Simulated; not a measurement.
Stepwise reaction of `COB(N)N` with methanol, as a gas-phase model of exchange steps in deposition or etching. ΔE in kJ/mol; ΔG adds harmonic PBE0-D4 terms to CCSD(T)/CBS, at 1 bar.

Program: an electronic-structure code. Geometries: PBE0-D4/def2-TZVP. ΔE: electronic, gas phase. CCSD(T)/CBS adds triple-zeta CCSD(T) − MP2 to the extrapolated MP2 energy (def2 sets, frozen cores). This one scheme is used for every species. DFT in def2-TZVPP. B3LYP here is the variant with VWN-RPA as its local correlation; programs differ in this. One conformer a species, not always the lowest.

| step | reaction | PBE-D4 | B3LYP-D4 | ωB97M-V | CCSD(T)/CBS | ΔG(400 K) |
| --- | --- | --- | --- | --- | --- | --- |
| 1 | `COB(N)N` + CH₃OH → `COB(N)OC` + NH₃ | -36.3 | -39.8 | -39.3 | -39.8 | -31.7 |

Give the row of step 2, `COB(N)OC` + CH₃OH → `COB(OC)OC` + NH₃. (Best estimate.)

Computed: 
```json
{"step": "2", "reaction": "`COB(N)OC` + CH₃OH → `COB(OC)OC` + NH₃", "PBE-D4": "-33.3", "B3LYP-D4": "-37.9", "ωB97M-V": "-37.3", "CCSD(T)/CBS": "-38.4", "ΔG(400 K)": "-31.6"}
```

By hand: ΔE of the 2 steps together at CCSD(T)/CBS.

(-39.8) + (-38.4) = -78.2 kJ/mol, or -39.1 kJ/mol a step.

In ΔE the steps differ by no more than 1.4 kJ/mol. All are downhill at CCSD(T)/CBS. ΔG lies between -31.7 and -31.6 kJ/mol a step. PBE-D4 differs from CCSD(T)/CBS by 3.5 to 5.1 kJ/mol a step. Isolated molecules leave out the surface, adducts and barriers. Largest T1 diagnostic: 0.012.

Wall times of runs on species here (4 to 16 atoms): PBE-D4/def2-TZVPP single point (5 runs), 1.1 to 3.2 s each on 2 to 8 threads, plus one NVIDIA H100 GPU for one of the runs; PBE0-D4/def2-TZVP vibrational analysis (5 runs), 7.5 s to 3.2 min each on 2 to 8 threads, plus one NVIDIA H100 GPU for one of the runs. They ran on various AMD EPYC and Arm Neoverse processors (where recorded). Some hosts and some GPUs were shared, and the program was a development build.
